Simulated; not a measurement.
`C[CH](C)[Al]([OH])[OH]` + H₂ → `[OH][AlH][OH]` + `CCC`  (hydrogenolysis of the Al–C bond)

Program: an electronic-structure code. Geometries: PBE0-D4/def2-TZVP. ΔE: electronic, gas phase. CCSD(T)/CBS adds triple-zeta CCSD(T) − MP2 to the extrapolated MP2 energy (def2 sets, frozen cores). This one scheme is used for every species. Functionals use def2-TZVPP. HSE06 is defined as in plane-wave codes. One conformer a species, not always the lowest.

`C[CH](C)[Al]([OH])[OH]`:

Cartesian coordinates in Å:
```
C -0.345 1.714 -0.144
C 0.535 0.466 -0.052
C 0.962 0.010 -1.450
Al -0.344 -0.979 0.928
O 0.463 -1.733 2.218
O -1.900 -1.441 0.427
H -1.288 1.502 -0.655
H -0.592 2.125 0.839
H 0.159 2.507 -0.710
H 1.440 0.720 0.514
H 0.100 -0.294 -2.054
H 1.460 0.824 -1.991
H 1.658 -0.834 -1.421
H 0.119 -2.453 2.742
H -2.428 -2.137 0.811
```

H₂:

```xyz
2

H     0.004    0.352   -0.124
H    -0.004   -0.352    0.124
```

`[OH][AlH][OH]`:

```xyz
6

O     1.122    0.588   -0.820
Al   -0.041    0.424    0.397
O    -1.092   -0.895    0.533
H     1.295   -0.028   -1.529
H    -0.151    1.563    1.465
H    -1.132   -1.652   -0.046
```

`CCC`:

Z-matrix (Å, degrees):
```
C
C 1 1.519
H 1 1.094 2 111.1
H 1 1.094 2 111.1 3 119.5
H 1 1.093 2 111.7 3 -120.3
C 2 1.519 1 112.7 3 -59.7
H 2 1.095 1 109.5 3 178.2
H 2 1.095 1 109.5 3 62.4
H 6 1.094 2 111.0 1 59.7
H 6 1.093 2 111.7 1 -180.0
H 6 1.094 2 111.1 1 -59.7
```

```tsv
level	ΔE (eV)
PBE-D4	-0.38
ωB97X-V	-0.48
HSE06	-0.51
HF/def2-QZVPP	-0.80
```

(1) What does CCSD(T)/CBS give? (An estimate is asked.)

Largest T1 diagnostic among the species: 0.012.

Answers

(1) The program gave: -0.44 eV. The listed levels differ from it by 0.06, -0.04, -0.07, -0.36 eV.

The D4 term adds +0.13 eV with B3LYP and +0.08 eV with PBE0; it sums over pairs of atoms, weighted by their polarisabilities, and B3LYP, whose exchange is more repulsive, gets the larger term. From r2SCAN to r2SCAN0 (25 % exact exchange), in def2-TZVPP and without D4, ΔE moves by −0.05 eV.

B3LYP here is the variant with VWN-RPA as its local correlation; programs differ in this.

CCSD(T)/CBS has its own doubt, a few kJ/mol and more with outer-core shells, so smaller differences from it don't rank the levels.

Wall times of runs on species here (2 to 15 atoms): PBE0-D4/def2-TZVPP single point (4 runs), 0.05 to 2.9 s each; PBE-D4/def2-TZVPP single point (4 runs), 0.1 to 3.5 s each; PBE0-D4/def2-TZVP relaxation (4 runs), 0.15 to 26 s each; CCSD(T)/def2-QZVPP single point (2 runs), 0.15 to 23 s each; CCSD(T)/def2-TZVPP single point (4 runs), 0.1 s to 4.9 min each; PBE0-D4/def2-TZVP vibrational analysis (4 runs), 0.15 s to 3.4 min each. They ran on 2 to 4 threads of Intel Xeon 6975P-C (where recorded). Some hosts were shared, and the program was a development build.
